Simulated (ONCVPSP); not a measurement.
# PBE ONCV dataset for Cr (Z = 24), non-relativistic all-electron reference.

ONCVPSP 4.0.1 was run on this input:

```
# ATOM AND REFERENCE CONFIGURATION
# atsym  z   nc   nv     iexc    psfile
  Cr 24.00    3    4        4      upf
#
#   n    l    f
    1    0    2.00
    2    0    2.00
    2    1    6.00
    3    0    2.00
    3    1    6.00
    3    2    5.00
    4    1    1.00
#
# PSEUDOPOTENTIAL AND OPTIMIZATION
# lmax
    2
#
#   l,   rc,      ep,       ncon, nbas, qcut
    0    0.95    0.00    4    7    6.20
    1    1.40    0.00    4    8   10.70
    2    1.40    0.00    5   10   13.30
#
# LOCAL POTENTIAL
# lloc, lpopt,  rc(5),   dvloc0
    4    5    0.65    4.00
#
# VANDERBILT-KLEINMAN-BYLANDER PROJECTORs
# l, nproj, debl
    0    2    3.00
    1    2    2.60
    2    2    3.40
#
# MODEL CORE CHARGE
# icmod, fcfact, rcfact
    0    0.00    0.00
#
# LOG DERIVATIVE ANALYSIS
# epsh1, epsh2, depsh
   -4.00    5.00    0.02
#
# OUTPUT GRID
# rlmax, drl
    6.00    0.01
#
# TEST CONFIGURATIONS
# ncnf
    4
# nvcnf
#   n    l    f
    5
    3    0    2.00
    3    1    6.00
    3    2    5.00
    4    1    0.00
    4    0    1.00
#
    4
    3    0    2.00
    3    1    6.00
    3    2    5.00
    4    1    0.00
#
    4
    3    0    2.00
    3    1    6.00
    3    2    4.00
    4    1    0.00
#
    5
    3    0    2.00
    3    1    6.00
    3    2    5.50
    4    1    0.00
    4    0    0.50
#
```

Command:

```bash
oncvpspnr.x < Cr.dat > Cr.out
```

Resulting log (shortened: citation, most of the input echo, consistency checks and plot data are left out):

```
ONCVPSP  (Optimized Norm-Conservinng Vanderbilt PSeudopotential)
scalar-relativistic version 4.0.1

#   n    l    f        energy (Ha)
    1    0    2.00    -2.1444737E+02
    2    0    2.00    -2.4219820E+01
    2    1    6.00    -2.0588041E+01
    3    0    2.00    -2.7156528E+00
    3    1    6.00    -1.7089034E+00
    3    2    5.00    -1.5950383E-01
    4    1    1.00    -6.2955559E-02

Reference configufation results
  iterations    37
  all-electron total energy (Ha)   -1.04391883D+03

Begin loop to  construct optimized pseudo wave functions
and semi-local pseudopoentials for all angular momenta

   Wellstate for l =  0  n =  4
     eigenvalue =   0.2843
     asymptotic potential =   0.7843
     half-point radius =  2.2943

Calculating optimized projector #   1

 for l=   0

    Fraction of norm inside rc  0.597985
    Optimizing pswf for qcut=   6.19 a_B^-1,  ecut=  19.17 Ha
    Residual kinetic energy error=  6.19D-02 Ha

    Energy error per electron        Cutoff
         Ha          eV             Ha
         0.01000     0.27211       86.94
         0.00100     0.02721      128.51
         0.00010     0.00272      150.28
         0.00001     0.00027      217.75

Calculating optimized projector #   2

 for l=   0

    Fraction of norm inside rc  0.066651
    Optimizing pswf for qcut=   6.19 a_B^-1,  ecut=  19.17 Ha
    Residual kinetic energy error=  1.69D-02 Ha

    Energy error per electron        Cutoff
         Ha          eV             Ha
         0.01000     0.27211       21.96
         0.00100     0.02721       60.15
         0.00010     0.00272      126.82
         0.00001     0.00027      199.24

Calculating optimized projector #   1

 for l=   1

    Fraction of norm inside rc  0.867065
    Optimizing pswf for qcut=  10.71 a_B^-1,  ecut=  57.40 Ha
    Residual kinetic energy error=  7.28D-09 Ha

    Energy error per electron        Cutoff
         Ha          eV             Ha
         0.01000     0.27211       20.80
         0.00100     0.02721       27.48
         0.00010     0.00272       33.55
         0.00001     0.00027       38.91

Calculating optimized projector #   2

 for l=   1

    Fraction of norm inside rc  0.013967
    Optimizing pswf for qcut=  10.71 a_B^-1,  ecut=  57.40 Ha
    Residual kinetic energy error=  1.01D-09 Ha

    Energy error per electron        Cutoff
         Ha          eV             Ha
         0.01000     0.27211       10.86
         0.00100     0.02721       18.00
         0.00010     0.00272       24.78
         0.00001     0.00027       30.51

   Wellstate for l =  2  n =  5
     eigenvalue =   3.2405
     asymptotic potential =   3.7405
     half-point radius =  2.7968

Calculating optimized projector #   1

 for l=   2

    Fraction of norm inside rc  0.594649
    Optimizing pswf for qcut=  13.30 a_B^-1,  ecut=  88.50 Ha
    Residual kinetic energy error=  1.65D-06 Ha

    Energy error per electron        Cutoff
         Ha          eV             Ha
         0.01000     0.27211       46.39
         0.00100     0.02721       57.65
         0.00010     0.00272       67.00
         0.00001     0.00027       75.01

Calculating optimized projector #   2

 for l=   2

    Fraction of norm inside rc  0.115071
    Optimizing pswf for qcut=  13.30 a_B^-1,  ecut=  88.50 Ha
    Residual kinetic energy error=  6.22D-07 Ha

    Energy error per electron        Cutoff
         Ha          eV             Ha
         0.01000     0.27211       50.25
         0.00100     0.02721       62.56
         0.00010     0.00272       72.72
         0.00001     0.00027       80.26

Construct Vanderbilt / Kleinmman-Bylander projectors

B matrix Hermiticity error, ll=   0
   1   2    3.4638E-08

  Orthonormal projector coefficients  3.0719E+01  1.0787E+01

B matrix Hermiticity error, ll=   1
   1   2    1.5247E-09

  Orthonormal projector coefficients  9.0993E+00  1.1104E+00

B matrix Hermiticity error, ll=   2
   1   2   -1.3256E-08

  Orthonormal projector coefficients -4.9544E+00 -2.0037E+00

Pseudoatom total energy  -86.105527

Diagnostic tests using Vanderbilt-Kleinman-Bylander pseudopotentials
  1 or more projectors used as specified by nproj input data

   l    rcore       rmatch      e in        delta e   norm test  slope test

   0   0.9539732   0.9829379  -2.7156528   0.0000000   1.0000000   1.0000001
   0   0.9539732   0.9829379   0.2843472  -0.0000002   1.0000001   1.0000001

   1   1.4073591   1.4500896  -1.7089034   0.0000001   1.0000000   1.0000001
   1   1.4073591   1.4500896  -0.0629556   0.0000000   1.0000000   1.0000000

   2   1.4073591   1.4500896  -0.1595038   0.0000000   1.0000000   1.0000000
   2   1.4073591   1.4500896   3.2404962   0.0000000   1.0000000   1.0000000

 Testing for bound ghosts
   n   l    E NL Schr. Eq   E Basis Diag.   E Cutoff

   1   0       -2.715653       -2.713739    206.19

   2   1       -1.708903       -1.708844    153.18
   3   1       -0.062956        0.222409    153.18

   3   2       -0.159504       -0.146921    279.63

 Testing for highly-localized positive-energy ghosts
       l    <radius>/rc     E Basis Diag.   E Cutoff

       0        0.887590       18.069018    206.19  WARNING - GHOST(+)

Test configuration 0

   n   l     f        eae           eps        diff
   1   0  2.0000 -214.44736931
   2   0  2.0000  -24.21981978
   2   1  6.0000  -20.58804100
   3   0  2.0000   -2.71565277   -2.71565277    0.00D+00
   3   1  6.0000   -1.70890344   -1.70890338    6.73D-08
   3   2  5.0000   -0.15950383   -0.15950383    0.00D+00
   4   1  1.0000   -0.06295556   -0.06295556    0.00D+00

    Total energies and differences
      AE_ref= -1.04391883D+03  AE_tst= -1.04391883D+03  dif=  0.00D+00
      PS_ref= -8.61055272D+01  PS_tst= -8.61055272D+01  dif= -3.27D-13
      PSP excitation error=  3.27D-13

Test configuration 1

   n   l     f        eae           eps        diff
   1   0  2.0000 -214.39639632
   2   0  2.0000  -24.17335588
   2   1  6.0000  -20.54123515
   3   0  2.0000   -2.66477058   -2.66490616   -1.36D-04
   3   1  6.0000   -1.65748961   -1.65763355   -1.44D-04
   3   2  5.0000   -0.11005728   -0.11003799    1.93D-05
   4   0  1.0000   -0.14379775   -0.14382722   -2.95D-05

    Total energies and differences
      AE_ref= -1.04391883D+03  AE_tst= -1.04403008D+03  dif= -1.11D-01
      PS_ref= -8.61055272D+01  PS_tst= -8.62167706D+01  dif= -1.11D-01
      PSP excitation error= -3.54D-06

Test configuration 2

   n   l     f        eae           eps        diff
   1   0  2.0000 -214.65422355
   2   0  2.0000  -24.42176056
   2   1  6.0000  -20.79048061
   3   0  2.0000   -2.92106962   -2.92096890    1.01D-04
   3   1  6.0000   -1.91505731   -1.91491947    1.38D-04
   3   2  5.0000   -0.36500428   -0.36502750   -2.32D-05

    Total energies and differences
      AE_ref= -1.04391883D+03  AE_tst= -1.04378095D+03  dif=  1.38D-01
      PS_ref= -8.61055272D+01  PS_tst= -8.59676555D+01  dif=  1.38D-01
      PSP excitation error=  1.08D-05

Test configuration 3

   n   l     f        eae           eps        diff
   1   0  2.0000 -215.18243194
   2   0  2.0000  -24.96574695
   2   1  6.0000  -21.33286502
   3   0  2.0000   -3.44390464   -3.44400157   -9.69D-05
   3   1  6.0000   -2.43165644   -2.43185993   -2.03D-04
   3   2  4.0000   -0.84524280   -0.84496343    2.79D-04

    Total energies and differences
      AE_ref= -1.04391883D+03  AE_tst= -1.04318732D+03  dif=  7.32D-01
      PS_ref= -8.61055272D+01  PS_tst= -8.53740802D+01  dif=  7.31D-01
      PSP excitation error=  6.58D-05

Test configuration 4

psatom: WARNING lschvkbb convergence error n,l,iter=   3   2  39
ea(ii),et,emin,emax -1.074514E-01 -9.670623E-02 -9.670623E-02 -9.670623E-02
run_config: WARNING for fully non-local PS atom, stg. 2
 WARNING no output for configuration 5
```

oncvpspnr.x prints “scalar-relativistic version” in its banner although the run is non-relativistic.

The run took about 6.8 s on one core of a shared server CPU.
